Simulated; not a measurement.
Species: the iodine ion I33+. Configuration: [Ne] 3s2 3p5 3d3 (not the ground configuration). Method: Dirac Kohn-Sham, exchange-only LDA, spin-unpolarised, spherical densities, finite nucleus; open shells fill j = l - 1/2 first; Fermi nuclear charge, rms radius 4.75 fm; computed with a radial shooting solver on a logarithmic mesh with Libxc functionals.

Radial electron density D(r) = 4 pi r^2 rho(r):

```
   r/bohr * D(r) (the largest magnitude, 84.5, reaches the edge; | marks zero)
0.0009499 |*
 0.001071 |*
 0.001208 | *
 0.001362 | *
 0.001535 |  *
 0.001731 |  *
 0.001952 |   *
 0.002183 |    *
 0.002461 |     *
 0.002775 |      *
 0.003129 |       *
 0.003528 |         *
 0.003977 |           *
 0.004485 |             *
 0.005056 |                *
 0.005701 |                  *
 0.006428 |                     *
 0.007247 |                        *
 0.008171 |                            *
  0.00914 |                               *
  0.01031 |                                  *
  0.01162 |                                      *
   0.0131 |                                        *
  0.01477 |                                          *
  0.01665 |                                            *
  0.01878 |                                            *
  0.02117 |                                            *
  0.02387 |                                           *
  0.02691 |                                         *
  0.03035 |                                        *
  0.03421 |                                       *
  0.03858 |                                      *
  0.04315 |                                       *
  0.04865 |                                         *
  0.05485 |                                             *
  0.06185 |                                                 *
  0.06973 |                                                    *
  0.07862 |                                                      *
  0.08864 |                                                     *
  0.09995 |                                                  *
   0.1127 |                                            *
   0.1271 |                                     *
   0.1433 |                              *
   0.1615 |                          *
   0.1821 |                         *
   0.2037 |                          *
   0.2297 |                            *
    0.259 |                           *
    0.292 |                         *
   0.3292 |                   *
   0.3712 |             *
   0.4185 |       *
   0.4718 |   *
    0.532 | *
   0.5998 |*
   0.6763 *
   0.7625 *
   0.8529 *
   0.9616 *
```

D(r) has 3 maxima, at r = 0.0191, 0.0812, 0.243 bohr, and minima at 0.0380, 0.181 bohr, inside which lie 2.06, 11.07 electrons.

Time and hardware: the run behind this took 0.09 s on one thread (processor not recorded).
